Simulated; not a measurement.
Species: the scandium ion Sc17+. Configuration: [He] 2s2 (the NIST ground configuration). All-electron calculation, Dirac Kohn-Sham, HCTH/407, spin-unpolarised, spherical densities, finite nucleus; Fermi nuclear charge, rms radius 3.5459 fm. Program: a radial shooting solver on a logarithmic mesh with Libxc functionals.

Normalised radial functions P(r) = r R(r) (large component), r in bohr:

```
   r/bohr * 1s1/2, o 2s1/2 (the largest magnitude, 3.33, reaches the edge; | marks zero, & curves that meet)
 0.005656                             |  o    *
 0.006908                             |  o     *
  0.00837                             |   o      *
  0.01014                             |   o        *
  0.01229                             |    o         *
  0.01489                             |     o          *
  0.01804                             |     o            *
  0.02186                             |      o             *
  0.02649                             |      o               *
  0.03209                             |       o                *
  0.03889                             |       o                 *
  0.04712                             |      o                   *
  0.05755                             |     o                    *
  0.06973                             |    o                   *
  0.08449                             | o                   *
   0.1024                            o|                  *
    0.124                        o    |             *
   0.1503                    o        |         *
   0.1821                 o           |     *
   0.2207              o              |   *
   0.2674             o               | *
    0.324               o             |*
   0.3957                 o           *
   0.4794                     o       *
   0.5809                        o    *
   0.7039                           o *
   0.8529                            o*
    1.033                             &
```

1s1/2: eigenvalue -5328.0 eV, 0 radial nodes, <r> = 0.0725 bohr, 90 % of the charge inside 0.129 bohr. 2s1/2: eigenvalue -1180.4 eV, 1 radial node at r = 0.0972 bohr, <r> = 0.305 bohr, 90 % of the charge inside 0.466 bohr.

Cost: the run behind this took 0.03 s on one thread (processor not recorded).
